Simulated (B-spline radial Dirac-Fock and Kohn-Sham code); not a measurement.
Elastic and transport cross sections of francium for positrons

Calculated with a radial finite-basis atomic code, using relativistic (Dirac) partial waves in the static field of the Dirac-Fock atom, without polarisation or absorption potentials. σ_tr1 and σ_tr2 weight the cross section with 1 − P₁ and 1 − P₂ of cos θ; "backward" is the share scattered beyond 90°.

```
energy (eV)  σ (a₀²)  σ_tr1 (a₀²)  σ_tr2 (a₀²)  σ/σ_tr1  backward (%)
        359     20.6         2.31         4.15     8.93           2.9
        876     14.0         1.10         2.05     12.7           1.9
       1110        ?            ?            ?        ?             ?
       2590     8.31        0.397        0.781     20.9           1.0
       2730     8.09        0.377        0.743     21.5          0.99
       8240     4.45        0.116        0.243     38.3          0.46
      29900     2.07       0.0229       0.0524     90.4          0.14
      30000     2.06       0.0228       0.0521     90.6          0.14
      37700     1.79       0.0166       0.0386      108          0.11
      39200     1.75       0.0157       0.0366      111          0.11
      40700     1.71       0.0149       0.0348      115          0.10
      75500     1.17      0.00608       0.0148      193         0.050
      83000     1.11      0.00528       0.0129      210         0.045
     100000    0.993      0.00400      0.00991      248         0.035
     112000    0.930      0.00337      0.00841      276         0.030
     158000    0.770      0.00200      0.00509      386         0.019
```

**Question.** Fill in the row for 1.11 keV.

**Answer.** σ = 12.5 a₀², σ_tr1 = 0.890 a₀², σ_tr2 = 1.68 a₀², σ/σ_tr1 = 14.1, backward 1.7 %. The ratio σ/σ_tr1 is roughly the number of elastic collisions that randomise the direction.
